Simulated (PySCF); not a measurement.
Computed with PBE0-D4/def2-TZVP run with PySCF.

```python
import json, numpy as np
from pyscf import gto, dft
from fastk import lowrank_exchange
atoms = """
O      2.230748    -1.192198    -0.045189
Si     1.338970     0.040481    -0.040378
Si    -1.009334    -0.063105     0.013888
H      1.904705     1.425206    -0.048287
H     -1.464177    -1.363943    -0.530767
H     -1.561341     1.067362    -0.778975
H     -1.439571     0.086198     1.429706
"""
def scf(charge, spin, dm0=None):
    mol = gto.M(atom=atoms, basis='def2-tzvp', ecp={}, charge=charge, spin=spin, verbose=4, max_memory=5040)
    mf = dft.KS(mol, xc='pbe0').density_fit(auxbasis="def2-universal-jkfit")
    mf.disp = 'd4'
    mf.grids.level = 3
    mf.conv_tol = 1e-8
    mf.max_cycle = 60
    mf.kernel(dm0)
    if not mf.converged:
        mf = mf.newton().run(mf.mo_coeff, mf.mo_occ).undo_soscf()
    return mf
mf = scf(0, 0)
lowrank_exchange(mf)  # same exchange matrices as the stock routine, built faster for response steps
e, occ = np.ravel(mf.mo_energy), np.ravel(mf.mo_occ)
ev = 27.211386245988
occupied, empty = np.sort(e[occ > 0]) * ev, np.sort(e[occ == 0]) * ev
print("highest occupied levels (eV):", np.round(occupied[-6:], 3))
print("lowest empty levels (eV):", np.round(empty[:6], 3))
res = dict(converged=bool(mf.converged), energy=mf.e_tot, dispersion=float(mf.get_dispersion()) if mf.do_disp() else 0.0, nlc=bool(mf.do_nlc()), nao=mf.mol.nao, cycles=mf.cycles,
           occupied=occupied[-8:].tolist(), empty=empty[:8].tolist(), dipole=mf.dip_moment().tolist(), s2=float(mf.spin_square()[0]),
           mulliken=mf.mulliken_pop(verbose=3)[1].tolist(), meta_lowdin=mf.mulliken_meta(verbose=3)[1].tolist())
mf.grids = dft.gen_grid.Grids(mf.mol).set(level=1).build()  # coarser grid for the response steps
for singlet, n in ((True, 6), (False, 3)):
    td = mf.TDA(); td.singlet = singlet; td.nstates = n; td.conv_tol = 1e-4; td.kernel(); td.analyze(verbose=3)
    res["singlets" if singlet else "triplets"] = dict(e=(td.e * ev).tolist(), converged=np.ravel(td.converged).tolist(), f=td.oscillator_strength().tolist() if singlet else None)
dm = mf.make_rdm1()
res["vertical"] = []
for charge, spin in [(1, 1)]:
    ion = scf(charge, spin, np.array([dm / 2, dm / 2]) if dm.ndim == 2 else dm.sum(0))
    res["vertical"].append(dict(charge=charge, spin=spin, energy=ion.e_tot, converged=bool(ion.converged), s2=float(ion.spin_square()[0]), homo=float(np.ravel(ion.mo_energy)[np.ravel(ion.mo_occ) > 0].max() * ev)))
json.dump(res, open("result.json", "w"))
```

Output (fastk is a local helper that only speeds up exchange builds; the second block of atomic charges is the meta-Löwdin one):

```
nuclear repulsion = 135.311524987177
number of shells = 53
number of NR pGTOs = 204
number of NR cGTOs = 129
basis = def2-tzvp
ecp = {}

******** <class 'pyscf.df.df_jk.DFRKS'> ********
method = DFRKS
initial guess = minao
damping factor = 0
level_shift factor = 0
DIIS = <class 'pyscf.scf.diis.CDIIS'>
diis_start_cycle = 1
diis_space = 8
diis_damp = 0
SCF conv_tol = 1e-08
SCF conv_tol_grad = None
SCF max_cycles = 60
direct_scf = False
XC library pyscf.dft.libxc version 7.1.2
    S. Lehtola, C. Steigemann, M. J. T. Oliveira, and M. A. L. Marques,  SoftwareX 7, 1–5 (2018)
XC functionals = pbe0
    C. Adamo and V. Barone,  J. Chem. Phys. 110, 6158 (1999)
    M. Ernzerhof and G. E. Scuseria,  J. Chem. Phys. 110, 5029 (1999)
radial grids:
    Treutler-Ahlrichs [JCP 102, 346 (1995); DOI:10.1063/1.469408] (M4) radial grids

becke partition: Becke, JCP 88, 2547 (1988); DOI:10.1063/1.454033
grids dens level: 3
symmetrized grids: False
small_rho_cutoff = 0
Initial guess from minao.
tot grids = 91680
******** <class 'pyscf.df.df.DF'> ********
auxbasis = def2-universal-jkfit
Calc dispersion correction with DFTD4.
Parameters: xc=pbe0, atm=True
init E= -656.235234557266
  HOMO = -0.307943043566567  LUMO = -0.123231764290139  gap/eV = 5.02625
cycle= 1 E= -656.103229010374  delta_E= 0.132  |g|= 1.02  |ddm|= 2.03
  HOMO = -0.0739418924598324  LUMO = -0.0439267701133384  gap/eV = 0.81675
cycle= 2 E= -653.334826789741  delta_E= 2.77  |g|= 3.24  |ddm|= 3.39
  HOMO = -0.286170877683145  LUMO = -0.0965239346248836  gap/eV = 5.16056
cycle= 3 E= -656.320141854121  delta_E= -2.99  |g|= 0.117  |ddm|= 3.09
  HOMO = -0.274262548182552  LUMO = -0.0903390221843239  gap/eV = 5.00481
cycle= 4 E= -656.32332017755  delta_E= -0.00318  |g|= 0.0823  |ddm|= 0.197
  HOMO = -0.282534096702839  LUMO = -0.0905416136615287  gap/eV = 5.22438
cycle= 5 E= -656.324948081234  delta_E= -0.00163  |g|= 0.0316  |ddm|= 0.0662
  HOMO = -0.283966021474288  LUMO = -0.0897959297352457  gap/eV = 5.28364
cycle= 6 E= -656.325133926507  delta_E= -0.000186  |g|= 0.0111  |ddm|= 0.0169
  HOMO = -0.285106093639466  LUMO = -0.0900942882553721  gap/eV = 5.30654
cycle= 7 E= -656.325159207612  delta_E= -2.53e-05  |g|= 0.00167  |ddm|= 0.00674
  HOMO = -0.285129290339438  LUMO = -0.0899939416696327  gap/eV = 5.30990
cycle= 8 E= -656.325159845851  delta_E= -6.38e-07  |g|= 0.000202  |ddm|= 0.00111
  HOMO = -0.285158327064442  LUMO = -0.0900181707488059  gap/eV = 5.31003
cycle= 9 E= -656.325159858809  delta_E= -1.3e-08  |g|= 6.47e-05  |ddm|= 0.000221
  HOMO = -0.285149103792248  LUMO = -0.0900132350860758  gap/eV = 5.30992
cycle= 10 E= -656.325159859706  delta_E= -8.97e-10  |g|= 8.16e-06  |ddm|= 4.96e-05
  HOMO = -0.285147613629496  LUMO = -0.0900135009215859  gap/eV = 5.30987
Extra cycle  E= -656.325159859656  delta_E= 4.95e-11  |g|= 1.81e-05  |ddm|= 1.66e-05
converged SCF energy = -656.325159859656
highest occupied levels (eV): [-10.691 -10.601 -10.164  -9.574  -8.968  -7.759]
lowest empty levels (eV): [-2.449 -0.488 -0.18   0.787  0.991  1.8  ]
Calc dispersion correction with DFTD4.
Parameters: xc=pbe0, atm=True
Dipole moment(X, Y, Z, Debye): -2.81783,  2.70269,  0.00649
 ** Mulliken atomic charges  **
charge of    0O =     -0.47826
charge of    1Si =      0.46888
charge of    2Si =     -0.01273
charge of    3H =     -0.01223
charge of    4H =      0.01936
charge of    5H =      0.00501
charge of    6H =      0.00997
 ** Mulliken atomic charges  **
charge of    0O =     -0.75145
charge of    1Si =      0.84787
charge of    2Si =      0.17420
charge of    3H =     -0.11029
charge of    4H =     -0.04769
charge of    5H =     -0.06069
charge of    6H =     -0.05195
tot grids = 27896

******** <class 'pyscf.tdscf.rks.TDA'> for <class 'pyscf.df.df_jk.DFRKS'> ********
nstates = 6 singlet
deg_eia_thresh = 1.000e-03
wfnsym = None
conv_tol = 0.0001
eigh lindep = 1e-12
eigh level_shift = 0
eigh max_cycle = 100

Excitation energies (eV)
[3.57593541 5.45978194 5.67283657 6.04231572 6.12390331 6.52826799]

** Singlet excitation energies and oscillator strengths **
Excited State   1:      3.57594 eV    346.72 nm  f=0.0020
Excited State   2:      5.45978 eV    227.09 nm  f=0.0039
Excited State   3:      5.67284 eV    218.56 nm  f=0.0092
Excited State   4:      6.04232 eV    205.19 nm  f=0.0801
Excited State   5:      6.12390 eV    202.46 nm  f=0.0015
Excited State   6:      6.52827 eV    189.92 nm  f=0.1365

******** <class 'pyscf.tdscf.rks.TDA'> for <class 'pyscf.df.df_jk.DFRKS'> ********
nstates = 3 triplet
deg_eia_thresh = 1.000e-03
wfnsym = None
conv_tol = 0.0001
eigh lindep = 1e-12
eigh level_shift = 0
eigh max_cycle = 100

Excitation energies (eV)
[3.06481465 3.75628564 4.77092559]

** Triplet excitation energies and oscillator strengths **
Excited State   1:      3.06481 eV    404.54 nm  f=0.0000
Excited State   2:      3.75629 eV    330.07 nm  f=0.0000
Excited State   3:      4.77093 eV    259.87 nm  f=0.0000

nuclear repulsion = 135.311524987177
number of shells = 53
number of NR pGTOs = 204
number of NR cGTOs = 129
basis = def2-tzvp
ecp = {}

******** <class 'pyscf.df.df_jk.DFUKS'> ********
method = DFUKS
initial guess = minao
damping factor = 0
level_shift factor = 0
DIIS = <class 'pyscf.scf.diis.CDIIS'>
diis_start_cycle = 1
diis_space = 8
diis_damp = 0
SCF conv_tol = 1e-08
SCF conv_tol_grad = None
SCF max_cycles = 60
direct_scf = False
number electrons alpha = 20  beta = 19
XC library pyscf.dft.libxc version 7.1.2
    S. Lehtola, C. Steigemann, M. J. T. Oliveira, and M. A. L. Marques,  SoftwareX 7, 1–5 (2018)
XC functionals = pbe0
    C. Adamo and V. Barone,  J. Chem. Phys. 110, 6158 (1999)
    M. Ernzerhof and G. E. Scuseria,  J. Chem. Phys. 110, 5029 (1999)
radial grids:
    Treutler-Ahlrichs [JCP 102, 346 (1995); DOI:10.1063/1.469408] (M4) radial grids

becke partition: Becke, JCP 88, 2547 (1988); DOI:10.1063/1.454033
grids dens level: 3
symmetrized grids: False
small_rho_cutoff = 0
tot grids = 91680
******** <class 'pyscf.df.df.DF'> ********
auxbasis = def2-universal-jkfit
Calc dispersion correction with DFTD4.
Parameters: xc=pbe0, atm=True
init E= -656.324393085784
  alpha nocc = 20  HOMO = -0.285152015267619  LUMO = -0.0900138948803999
  beta  nocc = 19  HOMO = -0.329586641847127  LUMO = -0.285152015267617

WARN: HOMO -0.285152015267619 >= LUMO -0.285152015267617

cycle= 1 E= -655.89526181136  delta_E= 0.429  |g|= 0.352  |ddm|= 0.508
  alpha nocc = 20  HOMO = -0.568858313608123  LUMO = -0.366686798290758
  beta  nocc = 19  HOMO = -0.566160357281674  LUMO = -0.535039179132913
  HOMO = -0.566160357282  LUMO = -0.535039179133  gap/eV = 0.84685
cycle= 2 E= -655.658085251119  delta_E= 0.237  |g|= 0.852  |ddm|= 0.631
  alpha nocc = 20  HOMO = -0.588907325042827  LUMO = -0.342038677226682
  beta  nocc = 19  HOMO = -0.584685120632378  LUMO = -0.474957837411253
  HOMO = -0.584685120632  LUMO = -0.474957837411  gap/eV = 2.98583
cycle= 3 E= -655.960335614506  delta_E= -0.302  |g|= 0.0774  |ddm|= 0.429
  alpha nocc = 20  HOMO = -0.562091344019675  LUMO = -0.313264615309905
  beta  nocc = 19  HOMO = -0.570871342736501  LUMO = -0.442060044983052
  HOMO = -0.56209134402  LUMO = -0.442060044983  gap/eV = 3.26622
cycle= 4 E= -655.963861109772  delta_E= -0.00353  |g|= 0.0302  |ddm|= 0.0973
  alpha nocc = 20  HOMO = -0.564698308382579  LUMO = -0.316802565740716
  beta  nocc = 19  HOMO = -0.569864286618426  LUMO = -0.43683481701278
  HOMO = -0.564698308383  LUMO = -0.436834817013  gap/eV = 3.47934
cycle= 5 E= -655.964745401713  delta_E= -0.000884  |g|= 0.0156  |ddm|= 0.0381
  alpha nocc = 20  HOMO = -0.564391158424413  LUMO = -0.317763634740203
  beta  nocc = 19  HOMO = -0.569325931244175  LUMO = -0.435065163620934
  HOMO = -0.564391158424  LUMO = -0.435065163621  gap/eV = 3.51914
cycle= 6 E= -655.965010357827  delta_E= -0.000265  |g|= 0.00673  |ddm|= 0.0223
  alpha nocc = 20  HOMO = -0.563801610640941  LUMO = -0.318242208896507
  beta  nocc = 19  HOMO = -0.568801056073021  LUMO = -0.434735314809302
  HOMO = -0.563801610641  LUMO = -0.434735314809  gap/eV = 3.51207
cycle= 7 E= -655.96506032807  delta_E= -5e-05  |g|= 0.00195  |ddm|= 0.0102
  alpha nocc = 20  HOMO = -0.563363541071922  LUMO = -0.318257471394517
  beta  nocc = 19  HOMO = -0.56862692453887  LUMO = -0.434642433422425
  HOMO = -0.563363541072  LUMO = -0.434642433422  gap/eV = 3.50268
cycle= 8 E= -655.965066491781  delta_E= -6.16e-06  |g|= 0.000509  |ddm|= 0.00412
  alpha nocc = 20  HOMO = -0.563239359079048  LUMO = -0.318260443896321
  beta  nocc = 19  HOMO = -0.568611441871272  LUMO = -0.434652104074786
  HOMO = -0.563239359079  LUMO = -0.434652104075  gap/eV = 3.49904
cycle= 9 E= -655.965067049403  delta_E= -5.58e-07  |g|= 0.00019  |ddm|= 0.00128
  alpha nocc = 20  HOMO = -0.563216141084067  LUMO = -0.318251767706371
  beta  nocc = 19  HOMO = -0.568588144830156  LUMO = -0.434654016203197
  HOMO = -0.563216141084  LUMO = -0.434654016203  gap/eV = 3.49835
cycle= 10 E= -655.965067132979  delta_E= -8.36e-08  |g|= 0.000117  |ddm|= 0.00044
  alpha nocc = 20  HOMO = -0.563189550940538  LUMO = -0.31824723048868
  beta  nocc = 19  HOMO = -0.568573434501863  LUMO = -0.434650047620607
  HOMO = -0.563189550941  LUMO = -0.434650047621  gap/eV = 3.49774
cycle= 11 E= -655.965067161107  delta_E= -2.81e-08  |g|= 7.94e-05  |ddm|= 0.000295
  alpha nocc = 20  HOMO = -0.563197984480024  LUMO = -0.318243550345784
  beta  nocc = 19  HOMO = -0.568578231706433  LUMO = -0.4346489028908
  HOMO = -0.56319798448  LUMO = -0.434648902891  gap/eV = 3.49800
cycle= 12 E= -655.965067172642  delta_E= -1.15e-08  |g|= 2.98e-05  |ddm|= 0.000195
  alpha nocc = 20  HOMO = -0.563196606748376  LUMO = -0.318248815513272
  beta  nocc = 19  HOMO = -0.568573954609281  LUMO = -0.434650658933762
  HOMO = -0.563196606748  LUMO = -0.434650658934  gap/eV = 3.49791
cycle= 13 E= -655.965067174412  delta_E= -1.77e-09  |g|= 8.93e-06  |ddm|= 8.22e-05
  alpha nocc = 20  HOMO = -0.563194551250217  LUMO = -0.31824649358191
  beta  nocc = 19  HOMO = -0.568574151533134  LUMO = -0.434648593682738
  HOMO = -0.56319455125  LUMO = -0.434648593683  gap/eV = 3.49791
Extra cycle  E= -655.965067174538  delta_E= -1.27e-10  |g|= 6.08e-06  |ddm|= 1.74e-05
converged SCF energy = -655.965067174538  <S^2> = 0.7627227  2S+1 = 2.0126825
```

Cost: very roughly 50 core-seconds.
